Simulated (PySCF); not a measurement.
AlH4NO. Atoms are numbered in the order given.

```xyz
7

Al    -0.4671    -0.0493     0.0000
H     -2.0424    -0.1222     0.0000
O      0.5195    -1.4401     0.0000
H      0.1624    -2.3305     0.0000
N      0.3625     1.5104     0.0000
H      1.3640     1.6378     0.0000
H     -0.1050     2.4048     0.0000
```
Charge 0, spin multiplicity 1.

Geometry optimised at TPSSh-D3(BJ)/def2-TZVP. Other conformers were not sampled.

All values below come from CAM-B3LYP/def2-TZVPD run with PySCF.

Mulliken values depend strongly on the basis, most of all with diffuse functions as here. ESP charges are fitted to the potential on shells at 1.4 to 2.0 van der Waals radii. Atomic charges (e):

```csv
atom,IAO,Mulliken,meta-Löwdin,ESP fit
Al1,1.08,0.27,0.91,1.06
H2,-0.24,-0.14,-0.17,-0.29
O3,-0.85,-0.48,-0.80,-0.74
H4,0.37,0.28,0.34,0.35
N5,-0.91,-0.32,-0.75,-1.17
H6,0.27,0.20,0.23,0.42
H7,0.27,0.19,0.23,0.38
```
